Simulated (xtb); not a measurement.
C₄H₉O₂, charge -1, singlet, geometry from GFN2-xTB (a state made from the parent by changing its charge). Base run: xtb 6.7.1 with GFN2-xTB.

xtb was given this input:
```
$ xtb mol.xyz --gfn 2 --chrg -1 --json

# file mol.xyz
15

C      2.42664565    -0.55257009    -0.30508254
O      1.06541414    -0.36120868    -0.50203608
C      0.39338866     0.00156875     0.69106986
C     -1.14032981     0.40046545     0.45200623
C     -1.74360982    -0.74319114    -0.43897456
O     -1.33277286     1.60745776     0.03656163
H      2.92093775     0.36173592     0.06249233
H      2.86549308    -0.83260747    -1.26555731
H      2.62522977    -1.35617400     0.42692659
H      0.88997399     0.87396014     1.14248433
H      0.46408944    -0.84037307     1.40885649
H     -1.57809486     0.19558387     1.51667005
H     -2.81543487    -0.58230066    -0.54611754
H     -1.28103339    -0.70234536    -1.42107911
H     -1.56885908    -1.72510983     0.00500560
```

Variants of this job, named by their change:

| change | ΔE vs base (kJ/mol) | HOMO-LUMO gap (eV) | G_solv (kcal/mol) | SCF cycles |
|---|---|---|---|---|
| base | 0.00 | 8.02 | - | 11 |
| gbsa = acetonitrile | -261.7 | 8.94 | -64.66 | 11 |
| etemp = 5000 | -0.02 | 8.02 | - | 11 |
| alpb = acetone | -241.8 | 8.69 | -59.02 | 11 |
| alpb = dmso | (withheld) | (withheld) | (withheld) | 11 |

Problem. What belongs in the gaps?

Solution. 
- alpb = dmso, ΔE vs base (kJ/mol): -251.3
- alpb = dmso, HOMO-LUMO gap (eV): 8.75
- alpb = dmso, G_solv (kcal/mol): -61.60

ALPB and GBSA are two models with their own fitted parameters for each solvent, which aren't always the measured dielectric constant.
